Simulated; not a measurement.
C2H7InO can be A, `C[O][InH][CH3]`, or B, `OC[CH2][InH2]`.

Calculated with an electronic-structure code (gas phase, PBE0-D4/def2-TZVP geometries, no zero-point term in ΔE). CBS: MP2 limit from def2 TZ/QZ plus the TZ coupled-cluster correction, frozen cores. DFT in def2-TZVPP. B3LYP here is the variant with VWN-RPA as its local correlation; programs differ in this. Elements past krypton have def2 core potentials. For In outer-core shells are correlated without core-valence functions, which leaves a few kJ/mol of doubt a bond. Each species was taken in one conformer, which may not be the lowest. Close contacts that the SMILES don't draw, and that count in the energies: In···O 2.48 Å in `OC[CH2][InH2]`.

A:

```xyz
11

C    -0.338    0.532   -1.801
O    -1.344    0.144   -0.915
In   -1.013   -0.417    0.972
C     1.062   -0.358    1.495
H     0.674    0.506   -1.367
H    -0.327   -0.121   -2.684
H    -0.510    1.557   -2.156
H    -2.490   -0.815    1.729
H     1.220   -0.674    2.525
H     1.625   -1.014    0.829
H     1.440    0.659    1.372
```

B:

```xyz
11

O     0.5344    0.9604    0.9269
C    -0.1222    1.0910   -0.3708
C    -0.3086   -0.2736   -0.9902
In   -0.1043   -1.4356    0.8608
H     1.4823    1.0671    0.8095
H     0.4592    1.7927   -0.9773
H    -1.0821    1.5592   -0.1479
H     0.4810   -0.5247   -1.7005
H    -1.2725   -0.3726   -1.4895
H    -1.4548   -1.5992    1.9244
H     1.3875   -2.2648    1.1546
```

Task: Which is lower in electronic energy at CCSD(T)/CBS, and by how much? (Best estimate.)

Result: the program gave: A, by 54.9 kJ/mol.

Task: Give E(B) − E(A) in kJ/mol with LDA (SPW92), PBE-D4, B2PLYP, r2SCAN-D4, CCSD(T)/def2-SVP, BLYP-D4, B3LYP. (Estimate.)

Result: the program gave: LDA (SPW92) 38.1, PBE-D4 57.1, B2PLYP 63.8, r2SCAN-D4 57.1, CCSD(T)/def2-SVP 41.4, BLYP-D4 68.8, B3LYP 66.0. None reverses the order clearly.

Task: Does the order hold for the free energy at 298.15 K (harmonic terms from PBE0-D4)? (Best estimate.)

Result: Computed: Yes: G(B) − G(A) = +59.9 kJ/mol, for one conformer each. Modes under 60 cm⁻¹, often nearly free rotors, make the harmonic entropy too high.

Largest T1 diagnostic: 0.015.

At CCSD(T), def2-SVP lies −13.5 kJ/mol from the extrapolated value and def2-TZVPP −2.1 kJ/mol. The D4 term adds −3.9 kJ/mol with B3LYP and −1.8 kJ/mol with PBE0; it sums over pairs of atoms, weighted by their polarisabilities, and B3LYP, whose exchange is more repulsive, gets the larger term.

Wall times of runs on species here (11 atoms): BLYP-D4/def2-TZVPP single point (2 runs), 2.1 to 2.4 s each; PBE-D4/def2-TZVPP single point (2 runs), 2.4 to 2.5 s each; r2SCAN-D4/def2-TZVPP single point (2 runs), 4.5 to 4.6 s each; CCSD(T)/def2-SVP single point (2 runs), 6 to 7 s each; PBE0-D4/def2-TZVP vibrational analysis (2 runs), 2.1 to 2.3 min each; CCSD(T)/def2-TZVPP single point (2 runs), 2.8 to 3.1 min each. They ran on 4 threads of Arm Neoverse V2. The hosts were shared with other jobs. The program was a development build.
